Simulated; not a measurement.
`O=C([SiH3])O[SiH3]` + CH₃SH → `CS[SiH3]` + `O=CO[SiH3]`  (ligand exchange at the Si–C bond)

Gas-phase electronic energies from the program, PBE0-D4/def2-TZVP geometries. CCSD(T)/CBS adds triple-zeta CCSD(T) − MP2 to the extrapolated MP2 energy (def2 sets, frozen cores). This one scheme is used for every species. Functionals use def2-TZVPP. B3LYP here is the variant with VWN-RPA as its local correlation; programs differ in this. Each species was taken in one conformer, which may not be the lowest.

| level | ΔE (kJ/mol) |
| --- | --- |
| r2SCAN-D4 | -71.4 |
| PBE0-D4 | -72.8 |
| PBE | -67.7 |
| B3LYP | -66.3 |
| CCSD/def2-TZVPP | -69.2 |
| HF/CBS(def2) | -74.7 |
| MP2/CBS(def2) | -76.6 |
| CCSD/CBS(def2) | -71.2 |

(1) What does CCSD(T)/CBS give? (An estimate is asked.)

Largest T1 diagnostic among the species: 0.016.

## Answers

(1) Computed: -70.3 kJ/mol. The listed levels differ from it by -1.1, -2.5, 2.6, 4.0, 1.1, -4.4, -6.3, -0.9 kJ/mol.

From PBE to PBE0 (25 % exact exchange), in def2-TZVPP and without D4, ΔE moves by −4.9 kJ/mol.

CCSD(T)/CBS has its own doubt, a few kJ/mol and more with outer-core shells, so smaller differences from it don't rank the levels.

Wall times of runs on species here (6 to 11 atoms): PBE0-D4/def2-TZVPP single point (4 runs), 0.35 to 3.4 s each; PBE0-D4/def2-TZVP vibrational analysis (3 runs), 7.5 to 78 s each. They ran on 2 to 4 threads of various Arm Neoverse and Intel Xeon processors. The hosts were shared, and the program was a development build.
